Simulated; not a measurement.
The numbers below are computed, except where a source is named.
Coulomb parameter of the 5f shell of neutral fermium in the model configuration [Rn] 5f10 7s2 7p2, as a second difference U = [E(n + 0.5) + E(n - 0.5) - 2 E(n)] / (0.5)^2 with all orbitals relaxed. "Bare": the charge of the atom changes with n. "Screened": the 7p shell takes up the change at fixed total charge, which measures U(5f,5f) + U(7p,7p) - 2 U(5f,7p). Code: a radial shooting solver on a logarithmic mesh with Libxc functionals. Model: scalar-relativistic Kohn-Sham, LDA (Slater exchange, Perdew-Wang correlation), spin-unpolarised, spherical densities, point nucleus.

case                   configuration  E - E(n) (eV)
start              [Rn] 5f10 7s2 7p2          0.000
bare +0.5        [Rn] 5f10.5 7s2 7p2         -8.627
bare -0.5         [Rn] 5f9.5 7s2 7p2         11.863
screened +0.5  [Rn] 5f10.5 7s2 7p1.5         -7.867
screened -0.5   [Rn] 5f9.5 7s2 7p2.5          9.625

U(bare) = 12.945 eV, U(screened by 7p) = 7.035 eV, against the Slater integral F0(5f,5f) = 23.929 eV with frozen orbitals. The step up makes a negative ion, whose loosely bound charge lowers the bare value.

Timing: 5 timed runs behind this needed 0.21 to 0.22 s of wall time each (median 0.22 s), on one thread (processor not recorded).
